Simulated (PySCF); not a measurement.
**Cost of property runs on SMILES C=C[C@H](C)[SeH], C4H8Se**

Cartesian coordinates in Å; atom numbers follow the order of the lines, from 1:
```xyz
13

C     2.1268   -0.2807   -0.0461
C     0.9046    0.1076   -0.4131
C    -0.2893    0.1380    0.4821
C    -1.4355   -0.7234   -0.0225
Se   -0.8699    2.0083    0.7903
H     2.9613   -0.2855   -0.7519
H     2.3403   -0.5967    0.9803
H     0.7264    0.4193   -1.4511
H     0.0059   -0.1810    1.4949
H    -1.7637   -0.3972   -1.0223
H    -1.1129   -1.7745   -0.1029
H    -2.3015   -0.6692    0.6519
H    -1.2958    2.2215   -0.6032
```

Runs (PySCF with density-fitted X2C routines, SCF included, shared hosts):
```tsv
run	property	level	basis functions	hardware
1	NMR shieldings	PBE0/pcJ-1 (dyall-v2z on Se), spin–orbit X2C	271	1 thread of an AMD EPYC 7R13, shared host
2	NMR shieldings	PBE0/pcJ-1 (dyall-v2z on Se), non-relativistic	271	1 thread of an AMD EPYC 7R13, shared host
3	NMR shieldings	PBE0/pcJ-1 (dyall-v2z on Se), scalar X2C	271	1 thread of an AMD EPYC 7R13, shared host
4	spin–spin couplings from atom 5	PBE0/pcJ-1 (dyall-v2z on Se), spin–orbit X2C	271	1 thread of an AMD EPYC 7R13, shared host
5	spin–spin couplings from atom 5	PBE0/pcJ-1 (dyall-v2z on Se), non-relativistic	271	1 thread of an AMD EPYC 7R13, shared host
6	core binding energies (1 hole)	PBE0/pcJ-1 (dyall-v2z on Se), spin–orbit X2C	271	1 thread of an AMD EPYC 7R13, shared host
```

Roughly how long does each take and how much memory does it need?

Results:


```csv
run,wall time,peak memory (GiB),scalar SCF cycles,cycles in spinor form
1,2 min,1.6,12,8
2,35 s,1.3,11,0
3,41 s,1.4,12,0
4,96 s,1.2,12,8
5,60 s,1.2,11,2
6,78 s,1.4,12,18
```

Times from shared hosts are rough. Couplings, EPR and core holes use the spinor form of the SCF at every level.
